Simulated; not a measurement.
# A relaxation, step by step

CH7NOSi, singlet, PBE0-D4/def2-TZVP. Settings:

```yaml
hamiltonian: {xc: pbe0, dispersion: d4}
relax: {f_tol: 0.005, max_steps: 200}
```

Start, a step off a saddle point along its unstable mode:

Si1  (-0.491, 0.625, -0.094)
N2  (1.421, 0.414, -0.490)
O3  (-0.101, 1.797, 0.807)
H4  (1.420, 1.098, 0.070)
H5  (-1.079, 0.830, -1.461)
C6  (-1.090, -1.009, 0.571)
H7  (1.747, 0.637, -1.431)
H8  (1.914, -0.413, -0.165)
H9  (-2.114, -0.838, 0.920)
H10  (-0.505, -1.327, 1.438)
H11  (-1.120, -1.814, -0.165)
(Å)

```
               step  energy less the last (meV)  largest force component (eV/Å)
                  1                       853.4                           7.908
                  3                        59.2                           0.341
                  5                        17.2                           0.394
                  7                         9.4                           0.025
                  9                         9.3                           0.031
11 (rejected trial)                        15.7                           0.481
13 (rejected trial)                        10.0                           0.225
15 (rejected trial)                         8.9                           0.122
                 17                         8.4                           0.030
                 19                         8.1                           0.158
                 21                         6.9                           0.017
                 23                         5.3                           0.066
25 (rejected trial)                         6.7                           0.344
                 27                         2.8                           0.110
                 29                         1.7                           0.057
                 31                         0.8                           0.063
                 33                         0.2                           0.026
                 35                         0.1                           0.018
                 37                         0.0                           0.007
                 38                         0.0                           0.001
```

Step 7, positions (Å) and forces (eV/Å):

```tsv
atom	x	y	z	Fx	Fy	Fz
Si1	-0.533	0.714	-0.034	0.004	0.001	-0.004
N2	1.370	0.364	-0.493	0.011	-0.021	-0.025
O3	-0.376	1.926	0.895	-0.005	0.008	0.005
H4	1.800	1.098	0.068	0.007	0.013	0.011
H5	-1.024	0.858	-1.445	-0.005	-0.001	0.005
C6	-1.048	-0.977	0.572	-0.006	0.002	-0.001
H7	1.596	0.520	-1.470	-0.006	-0.005	0.012
H8	1.742	-0.537	-0.208	-0.006	0.006	0.000
H9	-2.113	-0.956	0.818	0.003	-0.005	-0.002
H10	-0.513	-1.257	1.483	0.000	0.003	-0.001
H11	-0.902	-1.753	-0.186	0.002	0.001	0.000
```

Step 31, positions (Å) and forces (eV/Å):

```
atom       x       y       z      Fx      Fy      Fz
 Si1  -0.509   0.738   0.071   0.004   0.000   0.006
  N2   1.357   0.376  -0.484   0.045   0.003  -0.025
  O3  -0.318   1.835   1.125  -0.002  -0.003  -0.001
  H4   1.768   1.307  -0.527  -0.018  -0.063   0.000
  H5  -1.010   1.047  -1.311   0.001   0.000   0.002
  C6  -1.056  -1.000   0.489   0.004  -0.003  -0.002
  H7   1.502  -0.102  -1.370  -0.002   0.030   0.059
  H8   1.837  -0.133   0.255  -0.026   0.034  -0.040
  H9  -2.125  -0.991   0.719  -0.003  -0.001   0.000
 H10  -0.539  -1.380   1.374  -0.002   0.002  -0.004
 H11  -0.907  -1.697  -0.342  -0.001   0.001   0.003
```

Step 33, positions (Å) and forces (eV/Å):

| atom | x | y | z | Fx | Fy | Fz |
| --- | --- | --- | --- | --- | --- | --- |
| Si1 | -0.507 | 0.740 | 0.079 | -0.002 | -0.013 | 0.012 |
| N2 | 1.356 | 0.377 | -0.482 | 0.026 | 0.002 | -0.001 |
| O3 | -0.313 | 1.823 | 1.148 | 0.001 | 0.002 | -0.005 |
| H4 | 1.761 | 1.304 | -0.591 | -0.004 | -0.020 | 0.000 |
| H5 | -1.011 | 1.066 | -1.298 | 0.005 | 0.001 | 0.001 |
| C6 | -1.056 | -1.002 | 0.479 | -0.008 | 0.006 | 0.001 |
| H7 | 1.501 | -0.159 | -1.334 | -0.002 | 0.010 | 0.018 |
| H8 | 1.845 | -0.074 | 0.287 | -0.019 | 0.016 | -0.022 |
| H9 | -2.124 | -0.991 | 0.713 | 0.002 | -0.003 | 0.000 |
| H10 | -0.538 | -1.392 | 1.359 | 0.001 | 0.000 | -0.001 |
| H11 | -0.913 | -1.692 | -0.359 | 0.001 | 0.002 | -0.001 |

Last step (38):

Si1  (-0.505, 0.740, 0.088)
N2  (1.356, 0.379, -0.480)
O3  (-0.307, 1.812, 1.168)
H4  (1.751, 1.298, -0.661)
H5  (-1.009, 1.082, -1.285)
C6  (-1.058, -1.004, 0.469)
H7  (1.502, -0.217, -1.289)
H8  (1.854, -0.007, 0.318)
H9  (-2.124, -0.992, 0.714)
H10  (-0.533, -1.410, 1.338)
H11  (-0.926, -1.681, -0.381)
(Å)

Hardware: 4 CPU threads of an Arm Neoverse V1, shared host. Wall time about 77 s.
